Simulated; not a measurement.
Ionisation ladder of xenon, from Xe I to Xe IV. Each ion is in the ground configuration listed by NIST, and IE = E(next ion) - E(this ion). All-electron calculation, Dirac Kohn-Sham, BLYP, spin-unpolarised, spherical densities, point nucleus; open shells fill j = l - 1/2 first. Program: a radial shooting solver on a logarithmic mesh with Libxc functionals.

| species | configuration | E (hartree) | IE, Delta-SCF (eV) | -e(HOMO) (eV) | HOMO | <r> HOMO (bohr) | IE, NIST (eV) | kind | error (eV) |
|---|---|---|---|---|---|---|---|---|---|
| Xe I | [Xe] | -7450.95200 | 11.921 | 7.671 | 5p3/2 | 2.36 | 12.130 | exp. | -0.208 |
| Xe II | [Kr] 4d10 5s2 5p5 | -7450.51390 | 21.038 | 16.336 | 5p3/2 | 2.23 | 20.975 | semi-emp. | +0.063 |
| Xe III | [Kr] 4d10 5s2 5p4 | -7449.74075 | 30.932 | 25.869 | 5p3/2 | 2.13 | 31.05 | semi-emp. | -0.118 |
| Xe IV | [Kr] 4d10 5s2 5p3 | -7448.60402 | 41.469 | 36.102 | 5p3/2 | 2.04 | 42.2 | exp. | -0.731 |

Reference values: NIST Atomic Spectra Database (exp. = measured, semi-emp. = semi-empirical, theory = theoretical value adopted there). The ionisation energy per charge of the ion left behind rises most, in proportion, at Xe IV ([Kr] 4d10 5s2 5p3), from 10.311 to 10.367 eV. Against the entries that are not theoretical the mean signed error is -0.9 % and the largest -1.7 %. Spin polarisation and multiplet splitting are left out, so open shells lie too high by an amount that depends on their filling.

Beside tabulated values, note that spin-unpolarised runs miss the spin-polarisation part of the exchange energy of open shells.

Timing: 5 timed runs behind this took 0.14 to 3.3 s of wall time each (median 0.15 s), on one thread (processor not recorded).
